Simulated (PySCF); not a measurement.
C6H5CuO, charge +1, doublet, at the geometry of the source list (the multiplicity is a formal guess); PySCF with B3LYP/6-31G.

Input for PySCF:
```python
from pyscf import gto, scf, dft

mol = gto.M(
    atom='''
Cu    0.52210000    0.22760000    0.87150000
C    -1.36000000   -0.37300000    0.03070000
C    -0.37400000   -1.32420000   -0.31370000
C     0.61420000   -0.67010000   -1.08020000
C     0.23970000    0.68570000   -1.21030000
C    -0.97990000    0.86930000   -0.52410000
H    -2.27850000   -0.57650000    0.55420000
H    -0.41180000   -2.37850000   -0.09940000
H     1.46170000   -1.13940000   -1.54970000
H     0.75220000    1.42950000   -1.79600000
H    -1.55940000    1.77620000   -0.49780000
O     1.97340000    0.86150000    3.28510000
C     1.40040000    0.61180000    2.32980000
''',
    basis='6-31g',
    charge=1,
    spin=1,
    verbose=4,
)

mf = dft.UKS(mol)
mf.xc = 'b3lyp'
mf.kernel()
```

**Question.** Write the output that PySCF gives for this input, abridged.

**Answer.** 
```
PySCF version 2.14.0

[INPUT] verbose = 4
[INPUT] num. atoms = 13
[INPUT] num. electrons = 77
[INPUT] charge = 1
[INPUT] spin (= nelec alpha-beta = 2S) = 1
[INPUT] symmetry False subgroup None
[INPUT] Mole.unit = angstrom
[INPUT] Symbol           X                Y                Z      unit          X                Y                Z       unit  Magmom
[INPUT]  1 Cu     0.522100000000   0.227600000000   0.871500000000 AA    0.986626009635   0.430101665951   1.646896317558 Bohr   0.0
[INPUT]  2 C     -1.360000000000  -0.373000000000   0.030700000000 AA   -2.570027529408  -0.704867844463   0.058014592024 Bohr   0.0
[INPUT]  3 C     -0.374000000000  -1.324200000000  -0.313700000000 AA   -0.706757570587  -2.502375334149  -0.592807085276 Bohr   0.0
[INPUT]  4 C      0.614200000000  -0.670100000000  -1.080200000000 AA    1.160669785708  -1.266305476071  -2.041282159755 Bohr   0.0
[INPUT]  5 C      0.239700000000   0.685700000000  -1.210300000000 AA    0.452967352058   1.295785203614  -2.287135528561 Bohr   0.0
[INPUT]  6 C     -0.979900000000   0.869300000000  -0.524100000000 AA   -1.851742629461   1.642738920084  -0.990405461885 Bohr   0.0
[INPUT]  7 H     -2.278500000000  -0.576500000000   0.554200000000 AA   -4.305740974821  -1.089427110812   1.047286218234 Bohr   0.0
[INPUT]  8 H     -0.411800000000  -2.378500000000  -0.099400000000 AA   -0.778189218096  -4.494713587278  -0.187838776782 Bohr   0.0
[INPUT]  9 H      1.461700000000  -1.139400000000  -1.549700000000 AA    2.762212676277  -2.153153946329  -2.928508575238 Bohr   0.0
[INPUT] 10 H      0.752200000000   1.429500000000  -1.796000000000 AA    1.421451990898   2.701363495066  -3.393948119719 Bohr   0.0
[INPUT] 11 H     -1.559400000000   1.776200000000  -0.497800000000 AA   -2.946838918647   3.356531542452  -0.940705664808 Bohr   0.0
[INPUT] 12 O      1.973400000000   0.861500000000   3.285100000000 AA    3.729185534217   1.627999056313   6.207939291809 Bohr   0.0
[INPUT] 13 C      1.400400000000   0.611800000000   2.329800000000 AA    2.646372464841   1.156134443009   4.402683925012 Bohr   0.0

nuclear repulsion = 566.937087577264
number of shells = 56
number of NR pGTOs = 264
number of NR cGTOs = 100
basis = 6-31g
ecp = {}

******** <class 'pyscf.dft.uks.UKS'> ********
method = UKS
initial guess = minao
damping factor = 0
level_shift factor = 0
DIIS = <class 'pyscf.scf.diis.CDIIS'>
diis_start_cycle = 1
diis_space = 8
diis_damp = 0
SCF conv_tol = 1e-09
SCF conv_tol_grad = None
SCF max_cycles = 50
direct_scf = True
direct_scf_tol = 1e-13
number electrons alpha = 39  beta = 38
XC library pyscf.dft.libxc version 7.1.2
    S. Lehtola, C. Steigemann, M. J. T. Oliveira, and M. A. L. Marques,  SoftwareX 7, 1–5 (2018)
XC functionals = b3lyp
    P. J. Stephens, F. J. Devlin, C. F. Chabalowski, and M. J. Frisch,  J. Phys. Chem. 98, 11623 (1994)
radial grids:
    Treutler-Ahlrichs [JCP 102, 346 (1995); DOI:10.1063/1.469408] (M4) radial grids

becke partition: Becke, JCP 88, 2547 (1988); DOI:10.1063/1.454033
pruning grids: <function nwchem_prune>
grids dens level: 3
symmetrized grids: False
atomic radii adjust function: <function treutler_atomic_radii_adjust>
small_rho_cutoff = 0
Set gradient conv threshold to 3.16228e-05
tot grids = 168472
init E= -1948.21163964584

cycle= 1 E= -1939.08165334222  delta_E= 9.13  |g|= 5.57  |ddm|= 4.17

cycle= 2 E= -1918.97627499273  delta_E= 20.1  |g|= 6.75  |ddm|= 17.4
cycle= 3 E= -1940.8459965645  delta_E= -21.9  |g|= 2.58  |ddm|= 17.6

cycle= 4 E= -1918.10824489443  delta_E= 22.7  |g|= 4.74  |ddm|= 13.8
cycle= 5 E= -1946.57544005079  delta_E= -28.5  |g|= 0.58  |ddm|= 13.2
cycle= 6 E= -1946.23612157824  delta_E= 0.339  |g|= 1.17  |ddm|= 1.13
cycle= 7 E= -1946.76129289317  delta_E= -0.525  |g|= 0.126  |ddm|= 0.588
cycle= 8 E= -1946.76295440388  delta_E= -0.00166  |g|= 0.13  |ddm|= 0.15
cycle= 9 E= -1946.76967766976  delta_E= -0.00672  |g|= 0.0293  |ddm|= 0.0922
cycle= 10 E= -1946.76986830598  delta_E= -0.000191  |g|= 0.0247  |ddm|= 0.0447
cycle= 11 E= -1946.77005511105  delta_E= -0.000187  |g|= 0.00942  |ddm|= 0.0185
cycle= 12 E= -1946.77008389733  delta_E= -2.88e-05  |g|= 0.00266  |ddm|= 0.00794
cycle= 13 E= -1946.77008751567  delta_E= -3.62e-06  |g|= 0.000612  |ddm|= 0.00327
cycle= 14 E= -1946.77008779644  delta_E= -2.81e-07  |g|= 0.000539  |ddm|= 0.00163
cycle= 15 E= -1946.770087986  delta_E= -1.9e-07  |g|= 0.000136  |ddm|= 0.000854
cycle= 16 E= -1946.77008804414  delta_E= -5.81e-08  |g|= 9.91e-05  |ddm|= 0.000721
cycle= 17 E= -1946.77008805742  delta_E= -1.33e-08  |g|= 6.35e-05  |ddm|= 0.000205
cycle= 18 E= -1946.77008807608  delta_E= -1.87e-08  |g|= 5.57e-05  |ddm|= 0.000287
cycle= 19 E= -1946.77008810191  delta_E= -2.58e-08  |g|= 5.15e-05  |ddm|= 0.000403
cycle= 20 E= -1946.77008813946  delta_E= -3.76e-08  |g|= 5.11e-05  |ddm|= 0.000595
cycle= 21 E= -1946.77008817181  delta_E= -3.24e-08  |g|= 5.16e-05  |ddm|= 0.000515
cycle= 22 E= -1946.77008822728  delta_E= -5.55e-08  |g|= 4.96e-05  |ddm|= 0.000887
cycle= 23 E= -1946.77008835603  delta_E= -1.29e-07  |g|= 4.89e-05  |ddm|= 0.00209
cycle= 24 E= -1946.77008839193  delta_E= -3.59e-08  |g|= 5.19e-05  |ddm|= 0.000594
cycle= 25 E= -1946.77008899966  delta_E= -6.08e-07  |g|= 5.59e-05  |ddm|= 0.0105
cycle= 26 E= -1946.77008907752  delta_E= -7.79e-08  |g|= 4.98e-05  |ddm|= 0.00143
cycle= 27 E= -1946.77008980119  delta_E= -7.24e-07  |g|= 0.000102  |ddm|= 0.0147
cycle= 28 E= -1946.77008981263  delta_E= -1.14e-08  |g|= 0.000112  |ddm|= 0.000288
cycle= 29 E= -1946.77009034893  delta_E= -5.36e-07  |g|= 0.000198  |ddm|= 0.0135
cycle= 30 E= -1946.77008963026  delta_E= 7.19e-07  |g|= 0.000147  |ddm|= 0.0174
cycle= 31 E= -1946.77009090466  delta_E= -1.27e-06  |g|= 0.000117  |ddm|= 0.034
cycle= 32 E= -1946.77009111453  delta_E= -2.1e-07  |g|= 0.000246  |ddm|= 0.0101
cycle= 33 E= -1946.77009089819  delta_E= 2.16e-07  |g|= 0.000122  |ddm|= 0.0104
cycle= 34 E= -1946.77009131059  delta_E= -4.12e-07  |g|= 0.00015  |ddm|= 0.0193
cycle= 35 E= -1946.77009143641  delta_E= -1.26e-07  |g|= 7.59e-05  |ddm|= 0.00831
cycle= 36 E= -1946.7700914755  delta_E= -3.91e-08  |g|= 2.62e-05  |ddm|= 0.00353
cycle= 37 E= -1946.77009151665  delta_E= -4.11e-08  |g|= 2.21e-05  |ddm|= 0.00575
cycle= 38 E= -1946.7700915355  delta_E= -1.89e-08  |g|= 4.91e-06  |ddm|= 0.00462
cycle= 39 E= -1946.77009154048  delta_E= -4.98e-09  |g|= 7.08e-06  |ddm|= 0.00284
cycle= 40 E= -1946.77009154072  delta_E= -2.44e-10  |g|= 1.9e-06  |ddm|= 0.000286
Extra cycle  E= -1946.77009154072  delta_E= -2.73e-12  |g|= 4.25e-06  |ddm|= 6.75e-06
converged SCF energy = -1946.77009154072  <S^2> = 0.75825718  2S+1 = 2.0082402
```
